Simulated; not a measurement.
Reactions of H₆N₃Y, SMILES `[NH2][Y]([NH2])[NH2]`.

Computed with an electronic-structure code on PBE0-D4/def2-TZVP structures; ΔE is electronic, products minus reactants. CBS: MP2 limit from def2 TZ/QZ plus the TZ coupled-cluster correction, frozen cores. This one scheme is used for every species. Functionals use def2-TZVPP. Elements past krypton have def2 core potentials. For Br, Y outer-core shells are correlated without core-valence functions, which leaves a few kJ/mol of doubt a bond. Scalar relativity is left out up to krypton. One conformer a species, not always the lowest.

```json
{"reaction": "`[NH2][Y]([NH2])[NH2]` + `OBS` → `[NH2][Y]([NH2])[OH]` + `NBS`", "r2SCAN-D4 (kJ/mol)": "-72", "CCSD(T)/CBS(def2) (kJ/mol)": "-74"}
{"reaction": "`[NH2][Y]([NH2])[NH2]` + `[F][Zn][CH2]Cl` → `[NH2][Y]([NH2])[Cl]` + `N[CH2][Zn][F]`", "r2SCAN-D4 (kJ/mol)": "-128", "CCSD(T)/CBS(def2) (kJ/mol)": "-122"}
{"reaction": "`[NH2][Y]([NH2])[NH2]` + `FB(F)Br` → `[NH2][Y]([NH2])[F]` + `NB(F)Br`", "r2SCAN-D4 (kJ/mol)": "-126", "CCSD(T)/CBS(def2) (kJ/mol)": "-122"}
{"reaction": "`[NH2][Y]([NH2])[NH2]` + `[BH2][Zn][F]` → `[NH2][Y]([NH2])[F]` + `[BH2][Zn][NH2]`", "r2SCAN-D4 (kJ/mol)": "-71", "CCSD(T)/CBS(def2) (kJ/mol)": "-64"}
{"reaction": "`[NH2][Y]([NH2])[NH2]` + `C[SiH2]C[SiH2]Cl` → `[CH3][Y]([NH2])[NH2]` + `N[SiH2]C[SiH2]Cl`", "r2SCAN-D4 (kJ/mol)": "72", "CCSD(T)/CBS(def2) (kJ/mol)": "71"}
{"reaction": "`[NH2][Y]([NH2])[NH2]` + `F[SiH](F)Cl` → `[NH2][Y]([NH2])[Cl]` + `N[SiH](F)F`", "r2SCAN-D4 (kJ/mol)": "-120", "CCSD(T)/CBS(def2) (kJ/mol)": "-119"}
{"reaction": "`[NH2][Y]([NH2])[NH2]` + `C[CH]([AlH2])CO` → `[NH2][Y]([NH2])[OH]` + `C[CH]([AlH2])CN`", "r2SCAN-D4 (kJ/mol)": "-83", "CCSD(T)/CBS(def2) (kJ/mol)": "-88"}
```

Largest T1 diagnostic: 0.016, for `[BH2][Zn][F]`.

Wall times of runs on species here (4 to 15 atoms): PBE0-D4/def2-TZVPP single point (19 runs), 0.85 to 6 s each on 2 to 4 threads, plus one NVIDIA H100 GPU for one of the runs; CCSD(T)/def2-TZVPP single point (15 runs), 2.5 s to 14 min each on 2 to 4 threads, plus one NVIDIA H100 GPU for 2 of the runs. They ran on various AMD EPYC and Arm Neoverse processors (where recorded). Some hosts and some GPUs were shared, and the program was a development build.
